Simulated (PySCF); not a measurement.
Someone meant to run HF/6-31G, IEF-PCM(water) run with PySCF on ethylmethylamine (C3H9N), singlet, geometry from GFN2-xTB.

Here is a job for PySCF.
```python
from pyscf import gto, scf, solvent

mol = gto.M(
    atom='''
C    -1.873852   -0.084499    0.257477
C    -0.476944   -0.525002   -0.155554
N     0.482265    0.534729    0.093685
C     1.838225    0.165589   -0.249597
H    -2.132855    0.840785   -0.249683
H    -2.602713   -0.847502   -0.003048
H    -1.919139    0.086098    1.331324
H    -0.211718   -1.461788    0.370072
H    -0.457995   -0.733703   -1.230184
H     0.438470    0.802092    1.073568
H     2.503164    0.994260   -0.012894
H     1.886784   -0.023885   -1.322570
H     2.195580   -0.735988    0.273658
''',
    basis='6-31g',
    charge=0,
    spin=0,
    verbose=3,
)

mf = scf.RHF(mol)
mf = mf.PCM()
mf.with_solvent.method = 'IEF-PCM'
mf.with_solvent.eps = 'water'
mf.kernel()
```

What the program printed (banner, timings and long lists left out):

```
WARN: PCM is an experimental feature. It is still in testing.
Features and APIs may be changed in the future.

Traceback (most recent call last):
  File "input.py", line 29, in <module>
  File "<string>", line 2, in kernel
  File "site-packages/pyscf/scf/hf.py", line 2099, in scf
  File "site-packages/pyscf/scf/hf.py", line 132, in kernel
  File "site-packages/pyscf/solvent/_attach_solvent.py", line 88, in get_veff
  File "site-packages/pyscf/solvent/ddcosmo.py", line 764, in kernel
  File "site-packages/pyscf/solvent/pcm.py", line 470, in _get_vind
  File "site-packages/pyscf/solvent/pcm.py", line 433, in build
TypeError: unsupported operand type(s) for -: 'str' and 'float'
```

Q: Why isn't this the intended calculation, and what should change?

A: Eps was given the solvent's name. The run stops with an error: `TypeError: unsupported operand type(s) for -: 'str' and 'float'`. Mend: 78.3553.
```diff
 mf.with_solvent.method = 'IEF-PCM'
-mf.with_solvent.eps = 'water'
+mf.with_solvent.eps = 78.3553
 mf.kernel()
```
The mended run converges to -173.20527 Eh.
